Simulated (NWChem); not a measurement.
```tsv
	SMILES	formula	geometry optimised at
A	Cl[Si](F)(N)O	SiNH3OClF	PBE0/def2-SVP
B	[Si@H](OC)(O)N	CH7NO2Si	PBE-D3(BJ)/def2-SVP
C	F[Si@H](C)C=C	C3H7FSi	PBE0/def2-SVP
D	[SiH3][SiH]1COC1	C2H8OSi2	PBE0/def2-SVP
```

**Question.** Rank by vertical ionisation energy (ΔSCF), lowest first, as NWChem gives it at PBE/6-31G*. Flexible species stand in one conformer each, which need not be the lowest.

**Answer.** D (8.61 eV), B (9.04 eV), C (9.60 eV), A (10.03 eV)
